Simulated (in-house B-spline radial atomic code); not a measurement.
OEP/ALDAx excitations of Ts⁵⁺

Method: OEP/ALDAx. Computed with a B-spline radial code for spherical atoms: linear response of the closed shell [Rn] 5f14 6d10 7s2 with the adiabatic LDA exchange kernel on the exchange-only optimised effective potential; scalar-relativistic (spin-free one-electron X2C), finite nucleus, no spin-orbit coupling, no double excitations, S, P, D and F terms only; shells from n = 5 respond. Only terms of natural parity with L up to 3 were computed.

The configuration is carried over from the isoelectronic series.

Spin-orbit coupling is strong here, so these LS terms don't match observed levels.

Command:
```bash
python run_td.py task.json out
```
Settings (radii: box in bohr, nucleus in fm):
```
Z                        117
electrons                112
configuration            [Rn] 5f14 6d10 7s2
hamiltonian              x2c
method                   oep
box_radius               16.35
rms_radius               6.1289
intervals                101
```

Time taken, with all properties: 4.5 s on 1 thread of Intel(R) Xeon(R) Platinum 8488C (Sapphire Rapids), with other jobs on the host.

The lowest states, in the order of their Tamm-Dancoff energies; the method's threshold (minus the highest occupied level) is 76.11 eV. Labels give the largest channel, * marks a mixed state, and oscillator strengths are full-response dipole values. Semilocal kernels can invert the small singlet-triplet splittings of Rydberg terms. Energies in eV:

```tsv
state	full response	Tamm-Dancoff	oscillator strength
7s → 7p 3P	21.557	21.615	-
7s → 7p 1P	24.168	24.438	1.37
6d → 7p 3P	?	?	-
6d → 7p 3F	31.48	31.50	-
6d → 7p 1F	32.19	32.19	-
6d → 7p 1P	33.44	33.63	1.61
7s → 6f 3F	?	?	-
7s → 8s 3S	38.81	38.81	-
7s → 8s 1S	39.60	39.63	-
7s → 7d 3D	39.78	39.79	-
```

Q: Where does 6d → 7p 3P lie?

A: At 31.31 eV in full response, 31.34 eV in Tamm-Dancoff.

Q: Where does 7s → 6f 3F lie?

A: At 38.73 eV in full response, 38.76 eV in Tamm-Dancoff.

Q: How large is the singlet-triplet splitting of 7s → 7p (P terms) in Tamm-Dancoff?

A: 2.82 eV, from the unrounded values.

Q: What polarisabilities and dispersion coefficient does the method give?

A: Dipole 5.754 bohr³, quadrupole 11.09 bohr⁵, C6 40.75 hartree·bohr⁶ for two such species.
